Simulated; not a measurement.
## Strength of the O–H bond: C2H6OSi → C2H5OSi + H

Species: C2H6OSi `C=C[SiH2]O`, singlet; C2H5OSi `C=C[SiH2][O]`, doublet; H atom, doublet. 

Shapes, held fixed at every level: PBE0-D4/def2-TZVP. Flexible molecules stand in one conformer, not always the lowest. Programs: an electronic-structure code. The zero-point and thermal change to 298 K, harmonic and unscaled (PBE0-D4/def2-TZVP), is -27.4 kJ/mol.

```csv
level,kind,ΔH(298 K) (kJ/mol),less CCSD(T)/CBS estimate,core time (sum over the molecules)
HF/def2-TZVPP,Hartree–Fock,+348.3,-153.5,–
SPW92/def2-TZVPP,LDA,+528.7,+26.9,16 s
r2SCAN-D4/def2-TZVPP,meta-GGA,+469.0,-32.8,72 s
r2SCAN0-D4/def2-TZVPP,global hybrid,+469.6,-32.2,87 s
MP2/def2-SVP,perturbation theory,+487.7,-14.1,–
CCSD(T)/def2-SVP,coupled cluster or CI,+468.5,-33.3,47 s
CCSD(T)/CBS estimate,coupled cluster or CI,+501.8,0.0,25 min
```

The highest level, CCSD(T)/CBS estimate, gives ΔH(298 K) = +501.8 kJ/mol; the levels span +348.3 to +528.7. The column of differences is taken from that level and isn't an error. Hartree–Fock misses the correlation of the pair that is broken and comes out low. No measured value is set beside it here. Open shells run unrestricted unless RO is named. The CBS estimate extrapolates MP2 from def2-TZVPP and def2-QZVPP and adds CCSD(T) − MP2 in the triple-zeta set, cores frozen. Core time is wall time times threads, on shared x86 and Arm servers, and rough.

Run times: 17 of the runs behind this (inputs of 9 to 11 atoms) took 1.2 s to 7 min of wall time each (median 9.5 s), on 2 to 4 threads of Arm Neoverse V1 or Intel Xeon Platinum 8488C (where recorded). For example: CCSD(T)/def2-SVP single point (3 runs), 6.5 to 8.5 s each; CCSD(T)/def2-TZVPP single point (3 runs), 2.8 to 7 min each. Each time covers all that its run computed. Some hosts were shared, so the times are rough. The program was a development build.
